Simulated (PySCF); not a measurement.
From one molecule to another.

First species: C5H8O.
Atom-mapped SMILES: `[CH2:1]=[CH:2]/[CH:3]=[CH:4]/[O:5][CH3:6]` (hydrogens: H7, H8 on C1; H9 on C2; H10 on C3; H11 on C4; H12, H13, H14 on C6)

Second species: Ag(CO)(OMe), C₂H₃AgO₂ (singlet state).
SMILES: `C[O][Ag]<-[C-]#[O+]`

Levels: CAM-B3LYP/def2-SVPD for dipole moment, HOMO energy, LUMO energy, HOMO–LUMO gap and static isotropic polarisability; TDDFT CAM-B3LYP/def2-SVPD for lowest singlet excitation; TDA CAM-B3LYP/def2-SVPD for lowest triplet excitation (Tamm–Dancoff); ΔSCF CAM-B3LYP/def2-SVPD for vertical ionisation energy; PBE0-D3(BJ)/def2-SVP for rotational constant A and rotational constant C. Geometries: PBE0-D3(BJ)/def2-SVP. Each structure is a single optimised conformer of the isolated species (atoms past krypton carry core potentials, spin–orbit coupling is left out). Electronic properties by PySCF.

The conformers computed, where there is a choice (atom-mapped SMILES and torsion angles):
- `[CH2:1]=[CH:2]/[CH:3]=[CH:4]/[O:5][CH3:6]`: C1–C2–C3–C4 180°, C3–C4–O5–C6 0°

**Question.** Which of the two has the higher S1 energy, and by how much?

**Answer.** The first: 5.62 eV against 3.57 eV, a difference of 2.05 eV.

**Question.** Which has the higher rotational constant C?

**Answer.** The first: 1.438 GHz against 1.254 GHz, a difference of 0.184 GHz.

**Question.** Which of the two has the higher static isotropic polarisability, and by how much?

**Answer.** The first: 73.8 au against 62.4 au, a difference of 11.4 au.

**Question.** Which of the two has the higher HOMO–LUMO gap, and by how much?

**Answer.** The first: 8.02 eV against 6.29 eV, a difference of 1.73 eV.

**Question.** Which has the higher rotational constant A?

**Answer.** The second: 38.155 GHz against 12.903 GHz, a difference of 25.252 GHz.

**Question.** Which has the higher LUMO energy?

**Answer.** The first: 0.73 eV against -1.37 eV, a difference of 2.10 eV.

**Question.** Which has the higher vertical ionisation energy?

**Answer.** The second: 8.36 eV against 8.06 eV, a difference of 0.30 eV.

**Question.** Which has the higher T1 energy?

**Answer.** The second: 3.43 eV against 3.17 eV, a difference of 0.26 eV.

On the first: The polarisability is 10.93 Å³ as a volume (1 au = 0.148185 Å³), or 1.60 au for each of the 46 electrons. The vertical singlet–triplet gap S1 − T1 is 2.45 eV (TDDFT singlet less Tamm–Dancoff triplet; S1: HOMO→LUMO, weight 0.97; T1: HOMO→LUMO, weight 0.93).

On the second: The vertical singlet–triplet gap S1 − T1 is 0.14 eV (TDDFT singlet less Tamm–Dancoff triplet; S1: HOMO→LUMO, weight 0.96; T1: HOMO→LUMO+1, weight 0.93). A dipole of 4.46 D is allowed in Cs, and pure rotational transitions are dipole-allowed. Atoms past krypton carry effective core potentials; spin–orbit coupling is left out.

Wall-clock times with 8 to 14 atoms in the input: TDDFT CAM-B3LYP/def2-SVPD (2 runs), 39 s each; PBE0-D3(BJ)/def2-SVP geometry optimisation (2 runs), 38 to 77 s each. They ran on one thread (processor not recorded). The times give a sense of scale, and aren't a controlled comparison.
